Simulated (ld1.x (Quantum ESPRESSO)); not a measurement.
# Pseudopotential generation for Mn (Z = 25): TM, PBE, scalar-relativistic.

manganese (Mn), norm-conserving Troullier–Martins (Kleinman–Bylander form), made with ld1.x (Quantum ESPRESSO) 7.5 (PBE, scalar-relativistic). Core [Ne], reference 3s2 3p6 3d5 4s2 4p0. Waves: 3p (bound): rc 1.15 bohr; 3d (bound): rc 1.40 bohr; 3s (bound): rc 1.25 bohr. Local part: the s channel. Core correction: a·sin(br)/r model core, default radius (core density twice the valence density).

Occupied shells without a wave of their own: 4s. They enter only through the test configuration that unscreens the potential, and ld1.x also counts them in the model core charge.

All-electron outer shells of the reference configuration (PBE, scalar-relativistic, ld1.x):

| shell | level (eV) | outermost node (bohr) | outermost maximum (bohr) |
| --- | --- | --- | --- |
| 2s | -743.95 | 0.08 | 0.23 |
| 2p | -630.19 | – | 0.19 |
| 3s | -85.88 | 0.34 | 0.74 |
| 3p | -54.59 | 0.31 | 0.75 |
| 3d | -6.77 | – | 0.76 |
| 4s | -5.11 | 1.05 | 2.51 |
| 4p | -1.37 | 1.16 | 3.43 |

(1) Estimate the cutoffs (Ry, on a coarse ladder) from which the occupation-weighted sum of valence levels, in a spherical-Bessel basis at the reference potential, stays within 10 and 1 mRy of its value at 400 Ry.

(2) What does a ghost test show?

(3) Tests: 3s2 3p6 3d5 4s1 4p0; 3s2 3p6 3d5 4s0 4p0; 3s2 3p6 3d4 4s0 4p0; 3s2 3p6 3d5 4s0 4p2; 3s2 3p6 3d6 4s1 4p0; 3s2 3p6 3d4 4s2 4p1; 3s1 3p6 3d5 4s2 4p0. Which has the largest error in its energy relative to the reference configuration, and how large is it?

Results:

(1) 120 Ry and 180 Ry.

(2) No extra level below or beside the all-electron valence levels (p, d, s, f tested).

(3) 3s2 3p6 3d4 4s0 4p0, with -3496 meV (all-electron minus pseudo) on +56.53 eV.

ld1.x takes every shell without a wave as core, so the model core holds the 4s electrons as well and exchange and correlation see them twice. This cancels in the reference configuration, but the file is broken for other ones, and its errors say nothing about a proper core correction.

The calculation behind this took 1.6 s of wall time on one thread (processor not recorded).
